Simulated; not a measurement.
Nudged elastic band run: B2F2H4OSi

Input:

```yaml
crystal:
  periodic: [false, false, false]
  atoms:
    - { symbol: F, position_ang: [0.890696, 1.150419, 1.296275] }
    - { symbol: B, position_ang: [0.967635, -0.155072, 1.57804] }
    - { symbol: B, position_ang: [0.213793, -1.238819, 0.458083] }
    - { symbol: F, position_ang: [0.256526, -2.558413, 0.665193] }
    - { symbol: O, position_ang: [-0.441774, -0.819334, -0.652502] }
    - { symbol: Si, position_ang: [-0.760436, 0.6826, -1.320983] }
    - { symbol: H, position_ang: [1.558276, -0.435091, 2.588944] }
    - { symbol: H, position_ang: [-1.547729, 0.433633, -2.552916] }
    - { symbol: H, position_ang: [0.504991, 1.375917, -1.674137] }
    - { symbol: H, position_ang: [-1.558878, 1.513062, -0.383096] }
basis:
  gaussian: { orbitals: "6-31G*" }
hamiltonian:
  xc: r2scan
  dispersion: d4
neb:
  order_check: false
  images: 5
  f_tol: 0.05
  max_iterations: 60
  final_atoms:
    - { symbol: F, position_ang: [1.5586946, 0.92572205, 0.72205665] }
    - { symbol: B, position_ang: [1.33508837, -0.27770343, 1.26266785] }
    - { symbol: B, position_ang: [-0.03165549, -1.1573894, 0.66642845] }
    - { symbol: F, position_ang: [-0.32135878, -2.36526866, 1.15989815] }
    - { symbol: O, position_ang: [-0.85425809, -0.68397717, -0.30219346] }
    - { symbol: Si, position_ang: [-0.90210068, 0.72990207, -1.19893327] }
    - { symbol: H, position_ang: [2.11566524, -0.61836526, 2.11263016] }
    - { symbol: H, position_ang: [0.33401786, 0.87589998, -2.0096575] }
    - { symbol: H, position_ang: [-1.07729781, 1.90664991, -0.3095253] }
    - { symbol: H, position_ang: [-2.07369521, 0.61343192, -2.10047073] }
  initial_path:
    images:
      - { positions_ang: [[0.890696, 1.150419, 1.296275], [0.967635, -0.155072, 1.57804], [0.213793, -1.238819, 0.458083], [0.256526, -2.558413, 0.665193], [-0.441774, -0.819334, -0.652502], [-0.760436, 0.6826, -1.320983], [1.558276, -0.435091, 2.588944], [-1.547729, 0.433633, -2.552916], [0.504991, 1.375917, -1.674137], [-1.558878, 1.513062, -0.383096]] }
      - { positions_ang: [[0.5931419, 1.18308589, 1.20685379], [0.7444911, -0.13740272, 1.51911989], [0.2401573, -1.26876386, 0.39073845], [0.43596203, -2.56576618, 0.64738187], [-0.27915301, -0.88313024, -0.82213993], [-0.63930986, 0.67601402, -1.26714778], [1.23719483, -0.39712175, 2.56536738], [-1.56354693, 0.5644521, -1.82660822], [0.11935621, 1.27469458, -1.95273757], [-0.80519357, 1.50284016, -0.45792689]] }
      - { positions_ang: [[0.29558779, 1.21575278, 1.11743259], [0.52134721, -0.11973344, 1.46019979], [0.26652161, -1.29870872, 0.3233939], [0.61539806, -2.57311935, 0.62957074], [-0.11653203, -0.94692648, -0.99177786], [-0.51818373, 0.66942804, -1.21331255], [0.91611366, -0.35915251, 2.54179075], [-1.57936487, 0.6952712, -1.10030045], [-0.26627857, 1.17347216, -2.23133813], [-0.05150913, 1.49261832, -0.53275777]] }
      - { positions_ang: [[-0.00196631, 1.24841967, 1.02801138], [0.29820331, -0.10206417, 1.40127968], [0.29288591, -1.32865358, 0.25604935], [0.79483409, -2.58047253, 0.61175961], [0.04608896, -1.01072272, -1.1614158], [-0.39705759, 0.66284206, -1.15947733], [0.59503249, -0.32118326, 2.51821413], [-1.5951828, 0.82609029, -0.37399267], [-0.65191336, 1.07224974, -2.5099387], [0.7021753, 1.48239648, -0.60758866]] }
      - { positions_ang: [[0.51825399, 1.14085379, 0.92602647], [0.64383166, -0.16061059, 1.35507574], [0.18470544, -1.27156552, 0.39284238], [0.4227698, -2.50873791, 0.79447246], [-0.25402673, -0.90180753, -0.87500835], [-0.56540529, 0.6851954, -1.17262931], [1.10191007, -0.42024393, 2.38301947], [-0.95211591, 0.84269352, -0.91921428], [-0.79370817, 1.35038313, -1.77646757], [-0.22311487, 1.19274163, -1.10521602]] }
      - { positions_ang: [[1.03847429, 1.03328792, 0.82404156], [0.98946001, -0.21915701, 1.30887179], [0.07652498, -1.21447746, 0.52963541], [0.05070551, -2.43700328, 0.9771853], [-0.55414241, -0.79289235, -0.58860091], [-0.73375298, 0.70754873, -1.18578129], [1.60878766, -0.5193046, 2.24782482], [-0.30904903, 0.85929675, -1.46443589], [-0.93550299, 1.62851652, -1.04299643], [-1.14840504, 0.90308677, -1.60284337]] }
      - { positions_ang: [[1.5586946, 0.92572205, 0.72205665], [1.33508837, -0.27770343, 1.26266785], [-0.03165549, -1.1573894, 0.66642845], [-0.32135878, -2.36526866, 1.15989815], [-0.85425809, -0.68397717, -0.30219346], [-0.90210068, 0.72990207, -1.19893327], [2.11566524, -0.61836526, 2.11263016], [0.33401786, 0.87589998, -2.0096575], [-1.07729781, 1.90664991, -0.3095253], [-2.07369521, 0.61343192, -2.10047073]] }
```

Run as:

```bash
$ dft run input.yaml --threads 2 --pin off --max-ram 3072MiB --backend cpu --events-out ev --progress --plain --runs-dir out
```

Output, in part (warnings, iteration lines, the closing report on the highest movable image, with atoms numbered from 0):

```
NEB end point (image 0): max|allowed force component| = 1.333e-2 eV/Å (the criterion of neb.relax_end_points is 1.000e-2)
NEB end point (image 6): max|allowed force component| = 1.203e-2 eV/Å (the criterion of neb.relax_end_points is 1.000e-2)
NEB iter   1: max|band force component| = 2.533e2 eV/Å  barrier→ = 112.6097 eV  barrier← = 112.6097 eV  Δτ_max = 0.2000 Å  (198 SCF iters)
NEB iter   2: max|band force component| = 1.921e2 eV/Å  barrier→ = 78.1351 eV  barrier← = 78.1351 eV  Δτ_max = 0.1988 Å  (164 SCF iters)
NEB iter   3: max|band force component| = 9.461e1 eV/Å  barrier→ = 39.9502 eV  barrier← = 39.9502 eV  Δτ_max = 0.1990 Å  (180 SCF iters)
NEB iter   4: max|band force component| = 4.755e1 eV/Å  barrier→ = 20.7316 eV  barrier← = 20.7316 eV  Δτ_max = 0.1956 Å  (171 SCF iters)
NEB iter   5: max|band force component| = 1.959e1 eV/Å  barrier→ = 10.5034 eV  barrier← = 10.5034 eV  Δτ_max = 0.1962 Å  (164 SCF iters)
NEB iter   6: max|band force component| = 9.385e0 eV/Å  barrier→ = 6.3431 eV  barrier← = 6.3432 eV  Δτ_max = 0.1946 Å  (161 SCF iters)
NEB iter   7: max|band force component| = 4.184e0 eV/Å  barrier→ = 4.6845 eV  barrier← = 4.6846 eV  Δτ_max = 0.1024 Å  (162 SCF iters)
NEB iter   8: max|band force component| = 4.086e0 eV/Å  barrier→ = 3.6285 eV  barrier← = 3.6285 eV  Δτ_max = 0.2000 Å  (150 SCF iters)
NEB iter   9: max|band force component| = 3.761e0 eV/Å  barrier→ = 2.4012 eV  barrier← = 2.4012 eV  Δτ_max = 0.2000 Å  (154 SCF iters)
NEB iter  10: max|band force component| = 3.323e0 eV/Å  barrier→ = 1.4581 eV  barrier← = 1.4581 eV  Δτ_max = 0.2000 Å  (148 SCF iters)
NEB iter  11: max|band force component| = 2.063e0 eV/Å  barrier→ = 0.7368 eV  barrier← = 0.7368 eV  Δτ_max = 0.1979 Å  (155 SCF iters)
NEB iter  12: max|band force component| = 9.146e-1 eV/Å  barrier→ = 0.3698 eV  barrier← = 0.3698 eV  Δτ_max = 0.1955 Å  (154 SCF iters)
NEB iter  13: max|band force component| = 4.893e-1 eV/Å  barrier→ = 0.1823 eV  barrier← = 0.1823 eV  CI = image 4  Δτ_max = 0.1961 Å  (150 SCF iters)
NEB iter  14: max|band force component| = 4.710e-1 eV/Å  barrier→ = 0.1160 eV  barrier← = 0.1160 eV  CI = image 4  Δτ_max = 0.1678 Å  (148 SCF iters)
NEB iter  15: max|band force component| = 4.955e-1 eV/Å  barrier→ = 0.0867 eV  barrier← = 0.0867 eV  CI = image 4  Δτ_max = 0.0759 Å  (151 SCF iters)
NEB iter  16: max|band force component| = 3.290e-1 eV/Å  barrier→ = 0.0649 eV  barrier← = 0.0649 eV  CI = image 4  Δτ_max = 0.0847 Å  (151 SCF iters)
NEB iter  17: max|band force component| = 2.401e-1 eV/Å  barrier→ = 0.0621 eV  barrier← = 0.0621 eV  CI = image 4  Δτ_max = 0.1348 Å  (150 SCF iters)
NEB iter  18: max|band force component| = 4.503e-1 eV/Å  barrier→ = 0.0615 eV  barrier← = 0.0615 eV  CI = image 4  Δτ_max = 0.0672 Å  (149 SCF iters)
NEB iter  19: max|band force component| = 1.025e0 eV/Å  barrier→ = 0.0710 eV  barrier← = 0.0710 eV  CI = image 5  Δτ_max = 0.0338 Å  (150 SCF iters)
NEB iter  20: max|band force component| = 4.191e-1 eV/Å  barrier→ = 0.0626 eV  barrier← = 0.0627 eV  CI = image 4  Δτ_max = 0.0684 Å  (151 SCF iters)
NEB iter  21: max|band force component| = 3.071e-1 eV/Å  barrier→ = 0.0616 eV  barrier← = 0.0616 eV  CI = image 4  Δτ_max = 0.0436 Å  (151 SCF iters)
NEB iter  22: max|band force component| = 1.329e-1 eV/Å  barrier→ = 0.0614 eV  barrier← = 0.0614 eV  CI = image 4  Δτ_max = 0.0518 Å  (154 SCF iters)
NEB iter  23: max|band force component| = 8.199e-2 eV/Å  barrier→ = 0.0613 eV  barrier← = 0.0613 eV  CI = image 4  Δτ_max = 0.0351 Å  (157 SCF iters)
NEB iter  24: max|band force component| = 6.934e-2 eV/Å  barrier→ = 0.0613 eV  barrier← = 0.0613 eV  CI = image 4  Δτ_max = 0.0531 Å  (149 SCF iters)
NEB iter  25: max|band force component| = 7.044e-2 eV/Å  barrier→ = 0.0614 eV  barrier← = 0.0614 eV  CI = image 4  Δτ_max = 0.0267 Å  (154 SCF iters)
NEB iter  26: max|band force component| = 1.329e-1 eV/Å  barrier→ = 0.0616 eV  barrier← = 0.0616 eV  CI = image 4  Δτ_max = 0.0133 Å  (154 SCF iters)
NEB iter  27: max|band force component| = 8.813e-2 eV/Å  barrier→ = 0.0616 eV  barrier← = 0.0617 eV  CI = image 4  Δτ_max = 0.0134 Å  (155 SCF iters)
NEB iter  28: max|band force component| = 6.836e-2 eV/Å  barrier→ = 0.0616 eV  barrier← = 0.0616 eV  CI = image 4  Δτ_max = 0.0133 Å  (156 SCF iters)
NEB iter  29: max|band force component| = 2.683e-2 eV/Å  barrier→ = 0.0616 eV  barrier← = 0.0616 eV  CI = image 4  Δτ_max = 0.0000 Å  (298 SCF iters)
Total energy: -16774.87758123 eV, -616.4653806898 hartree
Atom 0 at     0.533554     0.998645     1.850222 Å, force     0.001771    -0.001201    -0.000182 eV/Å
Atom 1 at     0.631709    -0.331316     1.835626 Å, force     0.001434     0.002234    -0.002987 eV/Å
Atom 2 at     0.308942    -1.194284     0.367077 Å, force     0.002309     0.003502     0.004506 eV/Å
Atom 3 at     0.508163    -2.517945     0.358686 Å, force     0.002545    -0.000806    -0.000020 eV/Å
Atom 4 at    -0.131864    -0.651043    -0.791949 Å, force    -0.008907    -0.007282    -0.004515 eV/Å
Atom 5 at    -0.576939     0.808729    -1.460681 Å, force     0.005428     0.004282     0.002204 eV/Å
Atom 6 at     0.948375    -0.842656     2.879405 Å, force    -0.002486    -0.000726     0.001312 eV/Å
Atom 7 at    -0.402327     1.936801    -0.511907 Å, force    -0.002645    -0.000351     0.000697 eV/Å
Atom 8 at    -2.002748     0.710467    -1.862099 Å, force     0.000924    -0.000036    -0.000376 eV/Å
Atom 9 at     0.266236     1.031505    -2.661480 Å, force    -0.000375     0.000386    -0.000640 eV/Å
Dipole moment:    -0.066885     0.254534    -0.069082 e Å
```

The run converged. The profile has 2 maxima (images 1, 4) with wells between them (image 3): this band takes more than one step, which may be the mechanism or a detour left from its start path. A vibrational analysis at the climbing image gives one clearly imaginary mode, 90i cm⁻¹, and a faint second one (24i cm⁻¹) that may be numerical noise or a soft torsion: probably a first-order saddle point.

Final band (atoms are numbered from 1 in the order of the input):

```json
{"image": "0", "path coordinate (Å)": "0.00", "energy (eV)": "0.000", "dihedral B3–O5–Si6–H9 (°)": "62"}
{"image": "1", "path coordinate (Å)": "1.82", "energy (eV)": "0.035", "dihedral B3–O5–Si6–H9 (°)": "106"}
{"image": "2", "path coordinate (Å)": "3.63", "energy (eV)": "0.033", "dihedral B3–O5–Si6–H9 (°)": "146"}
{"image": "3", "path coordinate (Å)": "5.45", "energy (eV)": "0.003", "dihedral B3–O5–Si6–H9 (°)": "-168"}
{"image": "4", "path coordinate (Å)": "7.27", "energy (eV)": "0.062", "dihedral B3–O5–Si6–H9 (°)": "-118"}
{"image": "5", "path coordinate (Å)": "8.49", "energy (eV)": "0.022", "dihedral B3–O5–Si6–H9 (°)": "-91"}
{"image": "6", "path coordinate (Å)": "9.71", "energy (eV)": "0.000", "dihedral B3–O5–Si6–H9 (°)": "-61"}
```

Run time: 6.2 min on 2 threads of Intel(R) Xeon(R) CPU @ 2.80GHz (Skylake/Cascade Lake) (shared host), peak memory 0.18 GiB.
